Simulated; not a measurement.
One composition, many first guesses: Ti(OH)4. Multiplicity 3 throughout.

Start A:

```xyz
9

Ti    -0.0240    -0.1012    -0.1578
O      1.3185    -0.3850    -1.2002
H      2.2489    -0.1893    -1.3233
O      0.4600     0.0400     1.4941
H     -0.0731     0.1973     2.2792
O     -0.7716     1.4126    -0.5844
H     -0.3184     2.2614    -0.5618
O     -1.2195    -1.3549    -0.3225
H     -1.6206    -1.8809     0.3764
```
Charge 0, spin multiplicity 3.

Method: PBE0/def2-TZVP, unrestricted.

```
                                                          start                                                                          first stationary point  final structure  point group; torsions O2-Ti1-O4-H5, O2-Ti1-O6-H7 (°)  ΔE (kcal/mol)
-  ------------------------------------------------------------  ----------------------------------------------------------------------------------------------  ---------------  ----------------------------------------------------  -------------
A  torsions set: O2-Ti1-O4-H5 = 180 deg, O2-Ti1-O6-H7 = -60 deg                                                                                         minimum       same bonds                                          C1; 175, -37            0.0
B     torsions set: O2-Ti1-O4-H5 = 90 deg, O2-Ti1-O6-H7 = 0 deg                                                                                         minimum       same bonds                                           C1; 137, 37            0.0
C  torsions set: O2-Ti1-O4-H5 = 120 deg, O2-Ti1-O6-H7 = 120 deg                                                                                         minimum       same bonds                                          C1; 37, -174            0.0
D           reference geometry (rough parent molecule geometry)                                                                                         minimum       same bonds                                            C1; 77, 70            0.0
E    torsions set: O2-Ti1-O4-H5 = 120 deg, O2-Ti1-O6-H7 = 0 deg                                                                                         minimum       same bonds                                           C1; 137, 37            0.0
F                         flat 2D drawing taken as the geometry  saddle of order 2 (C2v; mode on H; against the end: sorted bond angles differing by up to 44°)       same bonds                                         C1; -37, -136            0.0
G   torsions set: O2-Ti1-O4-H5 = 180 deg, O2-Ti1-O6-H7 = 90 deg                                                                                         minimum       same bonds                                           C1; 137, 37            0.0
```

A symmetric start tends to keep its symmetry and may stop on a saddle point; such points were followed down their imaginary modes. ΔE is the electronic energy of the final structure above the lowest one found. Bonds are judged by distance (1.2 times the sum of covalent radii, 1.32 for bridging hydrogen, 1.5 where pieces are held stiffly; atoms across a flat four-ring of two O, N, S or halogen bridges, and doubly bridged s-block atoms, are not joined). A few starts can't show that the lowest structure is among them.
The multiplicity was held at 3, and other spin states were not computed. Ti(OH)4 is a d0 Ti(IV) compound with a closed-shell singlet ground state, so these are structures of an excited, oxygen-to-titanium charge-transfer triplet.
